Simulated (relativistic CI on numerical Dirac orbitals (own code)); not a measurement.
# Magnetism of Es4+, 5f9, in a crystal field

Calculated by Dirac-Coulomb-Breit CI, KLI orbitals optimised for each configuration, model QED (radiative potential, 1s self-energy scaled to tabulated hydrogen-like ionisation energies), one configuration in a parametric crystal field, unscaled Slater integrals (own radial code).

Field parameters in Wybourne normalisation; cubic f-shell fields have B⁴₄ = √(5/14) B⁴₀ and B⁶₄ = −√(7/2) B⁶₀. The field is a parameter set, without covalency.

S is read from ⟨S²⟩ = S(S + 1).

Powder χT (cm³ K mol⁻¹) by Van Vleck's formula, with temperature-independent terms:

| Field | 2 K | 5 K | 10 K | 20 K | 50 K | 100 K | 200 K | 300 K |
| --- | --- | --- | --- | --- | --- | --- | --- | --- |
| C2v, B20 = 710, B22 = 630, B40 = 1640, B42 = -1110, B44 = -2290, B60 = 540, B62 = -1370, B64 = 1170, B66 = 1040 cm⁻¹ | 5.51 | 7.64 | 9.02 | 9.91 | 11 | 11.8 | 12.5 | 12.8 |
| Oh, B40 = -4040, B60 = -1770 cm⁻¹ | 8.99 | 9.08 | 9.22 | 9.51 | 10.3 | 11.4 | 12.2 | 12.5 |

Question: For Oh, B40 = -4040, B60 = -1770 cm⁻¹: what effective moment follows at 300 K?

Answer: μ_eff = √(8χT) = 10.01 μB. The LS value g√(J(J + 1)) of the free ion's 6H°_15/2 level is 10.65 μB. The level holds only 74 % of that term, so intermediate coupling accounts for much of any difference.
